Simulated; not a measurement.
Task: Fm3+, 97 electrons, occupied as [Rn] 5f(up 7, down 4). All-electron calculation, non-relativistic Kohn-Sham, r2SCAN, spin-polarised, spherical densities, point nucleus; meta-GGA in the generalised Kohn-Sham scheme; relativity is left out, which matters for an element this heavy. Program: a radial shooting solver on a logarithmic mesh with Libxc functionals. Some entries of the table are withheld. Estimate them.

| orbital | occ. | eigenvalue (hartree) | <r^2> (bohr^2) | r(max) (bohr) |
|---|---|---|---|---|
| 1s up | 1 | -4394.841 | 0.0003051 | 0.01004 |
| 1s down | 1 | -4394.841 | 0.0003051 | 0.01004 |
| 2s up | 1 | -777.2795 | 0.004655 | 0.05417 |
| 2s down | 1 | -777.2784 | 0.004655 | 0.05417 |
| 2p up | 3 | -753.9356 | 0.003411 | 0.04190 |
| 2p down | 3 | -753.9349 | 0.003411 | 0.04190 |
| 3s up | 1 | -202.3688 | 0.02767 | 0.1456 |
| 3s down | 1 | -202.3335 | 0.02767 | 0.1456 |
| 3p up | 3 | -190.7633 | 0.02515 | 0.1362 |
| 3p down | 3 | -190.7316 | 0.02515 | 0.1362 |
| 3d up | 5 | -169.1014 | 0.01889 | 0.1059 |
| 3d down | 5 | -169.0792 | 0.01889 | 0.1059 |
| 4s up | 1 | -54.17116 | 0.1203 | 0.3138 |
| 4s down | 1 | -54.16652 | 0.1203 | 0.3138 |
| 4p up | 3 | -48.62551 | 0.1198 | 0.3098 |
| 4p down | 3 | -48.61912 | 0.1198 | 0.3099 |
| 4d up | 5 | -38.26123 | 0.1166 | 0.2964 |
| 4d down | 5 | -38.25015 | 0.1166 | 0.2965 |
| 4f up | 7 | -23.82456 | 0.1045 | 0.2479 |
| 4f down | 7 | -23.80125 | 0.1044 | 0.2480 |
| 5s up | 1 | -12.74710 | 0.4897 | 0.6325 |
| 5s down | 1 | -12.65188 | 0.4885 | 0.6318 |
| 5p up | 3 | -10.47427 | 0.5266 | 0.6475 |
| 5p down | 3 | -10.37552 | 0.5253 | 0.6466 |
| 5d up | 5 | -6.43522 | (1) | 0.6829 |
| 5d down | 5 | -6.33101 | (2) | 0.6818 |
| 6s up | 1 | -2.50232 | 2.440 | 1.350 |
| 6s down | 1 | -2.45374 | 2.493 | 1.359 |
| 6p up | 3 | -1.85141 | 3.003 | 1.467 |
| 6p down | 3 | -1.81565 | 3.072 | 1.479 |
| 5f up | 7 | -1.64422 | 1.147 | 0.7857 |
| 5f down | 4 | -1.54629 | 1.178 | 0.7858 |

Result: 
(1) 5d up <r^2> (bohr^2): 0.6309
(2) 5d down <r^2> (bohr^2): 0.6302

The calculation behind this took 0.17 s on one thread (processor not recorded).
